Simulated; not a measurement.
**Ligand exchange: GeH3F + SiH3(OH) → SiH3(GeH3) + HOF**

Species: GeH3F (fluorogermane) `[F][GeH3]`, singlet; SiH3(OH) (silanol), singlet; SiH3(GeH3), singlet; HOF (hypofluorous acid) `OF`, singlet. The partners trade F for SiH3: Ge–F and O–SiH3 bonds give way to Ge–SiH3 and O–F.

Shapes, held fixed at every level: PBE0-D4/def2-TZVP. Programs: an electronic-structure code. The zero-point and thermal change to 298 K, harmonic and unscaled (PBE0-D4/def2-TZVP), is -3.3 kJ/mol.

| level | kind | ΔH(298 K) (kJ/mol) | less CCSD(T)/def2-TZVPP | core time (sum over the molecules) |
| --- | --- | --- | --- | --- |
| HF/def2-SVP | Hartree–Fock | +566.0 | +33.0 | – |
| SPW92/def2-TZVPP | LDA | +498.2 | -34.8 | 5.2 s |
| PBE-D4/def2-TZVPP | GGA | +484.2 | -48.8 | 7.9 s |
| B3LYP-D4/def2-TZVPP | global hybrid | +522.4 | -10.6 | 10 s |
| r2SCAN0-D4/def2-TZVPP | global hybrid | +537.4 | +4.4 | 15 s |
| wB97M-V/def2-TZVPP | range-separated hybrid | +531.2 | -1.8 | 33 s |
| CCSD(T)/def2-TZVPP | coupled cluster or CI | +533.0 | 0.0 | 63 s |

The highest level, CCSD(T)/def2-TZVPP, gives ΔH(298 K) = +533.0 kJ/mol; the levels span +484.2 to +566.0. The column of differences is taken from that level and isn't an error. No measured value is set beside it here. Relativity is left out for Ge unless named. Correlated rows may include outer-core shells of Ge, which these sets cover unevenly. Core time is wall time times threads, on shared x86 and Arm servers, and rough.

Cost: 32 timed runs behind this (inputs of 3 to 8 atoms) needed 0.25 to 36 s of wall time each (median 1.3 s), on 2 threads of AMD EPYC 7R13 (where recorded). Among them: CCSD(T)/def2-SVP single point (4 runs), 0.25 to 1.4 s each; PBE0-D4/def2-TZVP vibrational analysis (4 runs), 3.3 to 36 s each. The times give a sense of scale, and aren't a controlled comparison. Some hosts were shared, and the program was a development build.
